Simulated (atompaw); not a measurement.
Scattering properties, PAW (atompaw) potential for plutonium (Pu)

atompaw 4.2.0.5 input, output lines left out:

```
Pu 94
LDA-PW scalarrelativistic loggrid 2001 logderivrange -7 5 301
7 7 6 5 0 0
7 0 0
7 1 0
6 2 0
5 3 6
0 0 0
c
c
c
c
c
v
v
c
c
c
c
v
v
c
c
c
v
c
v
3
3.00 2.65 2.10 1.55
n
n
y
-0.5
n
y
-0.25
n
custom polynom2 7 10 vanderbiltortho gaussian
bessel
2.15
2.10
2.90
2.45
3.00
3.00
3.00
3.00
```

The phase is arctan(r·u′/u) with u = r·R(r), unwrapped; energies in Ry, scanned from -7 to 5 Ry. A pole is an energy at which the radial function vanishes at the test radius. The pseudo phase is shifted by a multiple of π to meet the all-electron one at the reference energy, and phase errors are pseudo minus all-electron; the curves can meet again beyond the range given. Levels narrower than the energy grid can be missing from the lists of poles.

| channel | radius (bohr) | reference energy (Ry) | poles, all-electron | poles, pseudo | unbroken range about the reference energy with phases within 0.05 rad | phase error 1 Ry above the reference energy (rad) |
| --- | --- | --- | --- | --- | --- | --- |
| s | 3.01 | -1.08 | -4.57, 1.38 | -4.57, 1.36 | below 3.6 | -0.001 |
| p | 3.01 | -0.71 | -2.43, 3.20 | -2.43, -0.22, 4.88 | below -0.3 | -2.858 |
| d | 3.01 | -0.98 | -0.05 | -0.05 | below 2.3 | +0.000 |
| f | 3.01 | -1.14 | -1.04, 2.97 | -1.04 | below 0.5 | +0.000 |

Note: ghost state, extra bound levels that the all-electron valence spectrum of the same l lacks: p at -2.96 eV. A true bound ghost makes a file unfit for plane-wave use.

Phases in the f channel:

| E (Ry) | all-electron | pseudo |
| --- | --- | --- |
| -7.00 | 1.441 | 1.447 |
| -6.52 | 1.436 | 1.442 |
| -6.04 | 1.431 | 1.437 |
| -5.56 | 1.424 | 1.431 |
| -5.08 | 1.417 | 1.423 |
| -4.60 | 1.408 | 1.415 |
| -4.12 | 1.397 | 1.405 |
| -3.64 | 1.385 | 1.392 |
| -3.16 | 1.368 | 1.375 |
| -2.68 | 1.346 | 1.353 |
| -2.20 | 1.313 | 1.320 |
| -1.72 | 1.247 | 1.253 |
| -1.24 | 0.521 | 0.531 |
| -0.76 | -1.793 | -1.791 |
| -0.28 | -1.946 | -1.946 |
| 0.20 | -2.190 | -2.181 |
| 0.68 | -2.950 | -2.816 |
| 1.16 | -4.078 | -3.865 |
| 1.64 | -4.448 | -4.308 |
| 2.12 | -4.590 | -4.476 |
| 2.60 | -4.668 | -4.560 |
| 3.08 | -4.724 | -4.612 |
| 3.56 | -4.772 | -4.646 |
| 4.04 | -4.822 | -4.672 |
| 4.52 | -4.886 | -4.691 |
| 5.00 | -4.996 | -4.708 |

The phases are scanned on a grid, which can step over a narrow ghost, so a range of agreement may be shorter than given.

Timing: the atompaw run behind this took 14 s of wall time on one thread (processor not recorded).
